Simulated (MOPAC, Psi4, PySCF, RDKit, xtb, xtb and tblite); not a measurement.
Two geometries of C4H6S, SMILES C#CCCS, relaxed at GFN2-xTB with one dihedral held; other torsions can differ between them too.

Structure A

```
11

C     -2.5730    -0.0981     0.3307
C     -1.3971    -0.2856     0.4468
C      0.0314    -0.5048     0.5490
C      0.7228    -0.1105    -0.7541
S      2.5380    -0.3337    -0.6501
H     -3.6061     0.0633     0.2497
H      0.4338     0.0921     1.3719
H      0.2200    -1.5603     0.7683
H      0.5708     0.9499    -0.9571
H      0.3530    -0.6894    -1.5982
H      2.5663    -1.5916    -1.0833
```

Structure B

```
11

C      0.4297    -3.0991     1.0108
C      0.2268    -1.9361     0.8157
C      0.0331    -0.5293     0.5270
C      0.7287    -0.1272    -0.7717
S      2.5503    -0.1956    -0.6331
H      0.5828    -4.1182     1.2064
H     -1.0388    -0.3276     0.4346
H      0.4277     0.0657     1.3556
H      0.5049     0.9095    -1.0212
H      0.4276    -0.7714    -1.5982
H      2.6058    -1.4930    -0.3404
```

Which is lower in energy at the level DF-MP2 (frozen core)/cc-pVTZ // GFN2-xTB (Psi4), and by how much?

B is lower, by 1.11 kcal/mol (dihedral C3–C4–S5–H11: 90° in A, 60° in B).

E(B) − E(A) in kcal/mol at the other levels, on the same two geometries: GFN2-xTB (xtb and tblite) -0.84; MMFF94 // GFN2-xTB (RDKit) -0.62; B3LYP/def2-TZVP // GFN2-xTB (Psi4) -0.13; B3LYP-D3(BJ)/def2-TZVP // GFN2-xTB (Psi4) -0.85; PBE/def2-TZVP // GFN2-xTB (Psi4) -0.47; PBE-D3(BJ)/def2-TZVP // GFN2-xTB (Psi4) -0.87; r2SCAN/def2-TZVP // GFN2-xTB (Psi4) -0.74; HF/cc-pVTZ // GFN2-xTB (Psi4) 0.26; UFF // GFN2-xTB (RDKit) 0.62; AM1, restricted, heats of formation // GFN2-xTB (MOPAC) 0.04; PM6, restricted, heats of formation // GFN2-xTB (MOPAC) -0.35; GFN1-xTB // GFN2-xTB (xtb) -0.56; restricted B3LYP/6-31G*, spherical d // GFN2-xTB (PySCF) -0.45; restricted Hartree-Fock/STO-3G // GFN2-xTB (PySCF) -0.21; restricted B3LYP/6-311+G**, spherical d, density fitting // GFN2-xTB (PySCF) -0.22; restricted BP86/6-31G*, spherical d // GFN2-xTB (PySCF) -0.59.
